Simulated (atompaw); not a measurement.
Building the PAW (atompaw) potential for Am (PBE, scalar-relativistic).

Input for atompaw 4.2.0.5:

```
Am 95
GGA-PBE scalarrelativistic loggrid 2001 logderivrange -6 5 276
7 7 6 5 0 0
7 0 1.5
7 1 0.5
6 2 0
5 3 7
0 0 0
c
c
c
c
c
v
v
c
c
c
c
v
v
c
c
c
v
c
v
3
3.00 2.80 2.30 2.00
n
n
y
3
n
y
0.65
n
bloechl besselshape
4 -0.5 troulliermartins
PWSCFOUT
UPFDX 0.0125d0 UPFXMIN -7.d0 UPFZMESH 95.d0
END
```

Command:

```bash
atompaw < Am.input > Am.log
```

Resulting log (summary file):

```
Completed calculations for Am (AE)

 Exchange-correlation type: GGA, Perdew-Burke-Ernzerhof

 Radial integration grid is logarithmic
 r0 =   7.3182042E-05 h =   6.9522940E-03   n =      2001 rmax =   8.0000000E+01

 Scalar relativistic calculation

 AEatom converged in  36 iterations
   nz     =  95.00
   delta  =       2.613683104240E-14

 All Electron Orbital energies:
  n  l      occupancy      energy
  1  0      2.0000000E+00 -9.2360037E+03
  2  0      2.0000000E+00 -1.7483035E+03
  3  0      2.0000000E+00 -4.4594275E+02
  4  0      2.0000000E+00 -1.1574314E+02
  5  0      2.0000000E+00 -2.6017166E+01
  6  0      2.0000000E+00 -3.7977631E+00
  7  0      1.5000000E+00 -3.2330091E-01
  2  1      6.0000000E+00 -1.4338770E+03
  3  1      6.0000000E+00 -3.5941059E+02
  4  1      6.0000000E+00 -8.7539730E+01
  5  1      6.0000000E+00 -1.7167359E+01
  6  1      6.0000000E+00 -1.7422804E+00
  7  1      5.0000000E-01 -9.7550735E-02
  3  2      1.0000000E+01 -2.8844911E+02
  4  2      1.0000000E+01 -6.0569436E+01
  5  2      1.0000000E+01 -8.2300431E+00
  6  2      0.0000000E+00 -1.3112910E-01
  4  3      1.4000000E+01 -3.2448785E+01
  5  3      7.0000000E+00 -2.4637981E-01

 Total energy
   Total                    :   -60780.74700291195040

 ---
 Completed calculations for Am (SC)

 Exchange-correlation type: GGA, Perdew-Burke-Ernzerhof

 Radial integration grid is logarithmic
 r0 =   7.3182042E-05 h =   6.9522940E-03   n =      2001 rmax =   8.0000000E+01

 Scalar relativistic calculation

 SCatom converged in   6 iterations
   nz     =  95.00
   delta  =       9.986514583825E-17

 Valence Electron Orbital energies:
  n  l      occupancy      energy
   6  0      2.0000000E+00 -3.7977631E+00
   7  0      1.5000000E+00 -3.2330091E-01
   6  1      6.0000000E+00 -1.7422804E+00
   7  1      5.0000000E-01 -9.7550737E-02
   6  2      0.0000000E+00 -1.3112910E-01
   5  3      7.0000000E+00 -2.4637980E-01

 Total energy
   Total                    :   -60780.74700286861480
   Valence                  :    -1139.00626211974168

 PAW parameters:
       lmax =            3
         rc =    3.0057298732637454
        irc =         1529
   rc_shape =    2.8038563336152569
    rc_vloc =    2.3078720049470656
    rc_core =    2.0082732619673211
   Vloc: Norm-conserving Troullier-Martins with l= 4;e=  -5.0000E-01
   Projector type: Bloechl + Gram-Schmidt ortho.
   Bessel compensation charge shape zeroed at   2.8039E+00

 Number of basis functions     8
 No.   n  nodes  l      Energy         Cp coeff         Occ
  1    6    5    0   -0.3797763E+01 -0.8255075E+01  0.2000000E+01
  2    7    6    0   -0.3233009E+00 -0.1011348E+02  0.1500000E+01
  3    6    4    1   -0.1742280E+01 -0.6888051E+01  0.6000000E+01
  4    7    5    1   -0.9755074E-01 -0.8589521E+01  0.5000000E+00
  5    6    3    2   -0.1311291E+00 -0.5175401E+01  0.0000000E+00
  6  999    4    2    0.3000000E+01 -0.8361554E+01  0.0000000E+00
  7    5    1    3   -0.2463798E+00  0.4255656E+01  0.7000000E+01
  8  999    2    3    0.6500000E+00  0.6963753E+01  0.0000000E+00

 Eigenvalues of overlap operator (in the basis of projectors):
    1        3.93502810E-02
    2        1.56755695E-01
    3        2.39614366E-01
    4        1.70800614E+00
    5        1.91460316E+00
    6        5.50351518E+00
    7        6.68662316E+00
    8        9.51409270E+00

 Orbital leakage outside PAW augmentation regions
   orb  is_core?  %out_of_sphere
   1 0    T           0.00
   2 0    T           0.00
   3 0    T           0.00
   4 0    T           0.00
   5 0    T           0.00
   6 0    F           0.31
   7 0    F          76.06
   2 1    T           0.00
   3 1    T           0.00
   4 1    T          -0.00
   5 1    T           0.00
   6 1    F           3.47
   7 1    F          95.76
   3 2    T           0.00
   4 2    T           0.00
   5 2    T           0.00
   6 2    F          54.64
   4 3    T           0.00
   5 3    F           3.36

 Summary of PAW energies
   Total valence energy     :  -1139.00626137293011
   Smooth energy            :   -129.79174587924297
   One center               :  -1009.21451549368726
   Smooth kinetic           :     88.60200969337799
   Vloc energy              :   -174.02214686948918
   Smooth exch-corr         :    -47.77702306738747
   One-center xc            :   -953.15293327724851
```

The run took about 11 s on one core of a shared server CPU.
